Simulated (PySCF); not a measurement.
Relativistic terms along the 14-electron series

Hartree-Fock calculated with PySCF 2.14 for the closed shells 1s1/2, 2s1/2, 2p1/2, 2p3/2, 3s1/2, 3p1/2, each ion in its own even-tempered s, p basis with a Gaussian nucleus. DC is four-component Dirac-Coulomb; Gaunt and Breit enter at first order (for levels, after relaxing the spinors in their mean field); X2C-1e keeps the bare 1/r₁₂; QED is absent.

```csv
ion,E(DC) (hartree),X2C-1e − DC (hartree),Gaunt (hartree),Breit (hartree)
Sr(24+),-2801.134,0.5040,1.758,1.602
Ru(30+),-3858.318,0.7955,2.839,2.583
In(35+),-4878.698,1.113,4.033,3.667
Xe(40+),-6030.717,1.510,5.535,5.032
Nd(46+),-7594.786,2.108,7.810,7.099
Dy(52+),-9368.077,2.865,10.68,9.710
W(60+),-12083.289,4.178,15.60,14.20
Hg(66+),-14407.022,5.452,20.27,18.46
No(88+),-25532.362,13.69,47.44,43.44
```

Problem. Estimate the missing row, Fr(73+).

Solution. The calculation gives E(DC) (hartree) -17465.079; X2C-1e − DC (hartree) 7.345; Gaunt (hartree) 26.98; Breit (hartree) 24.60.

Problem. With what power of Z does each term grow between Z = 44 and Z = 102?

Solution. X2C-1e − DC: 3.38; Gaunt: 3.35; Breit: 3.36. One-electron relativistic terms scale as Z⁴α² at low Z and faster as Zα grows; two-electron ones (picture change, Gaunt, Breit) as Z³α².

Time and hardware: 10 timed runs behind this took 1.8 to 4 min of wall time each (median 2.4 min), on one thread of various Arm Neoverse and Intel Xeon processors. The hosts were shared with other jobs, which can slow a run.
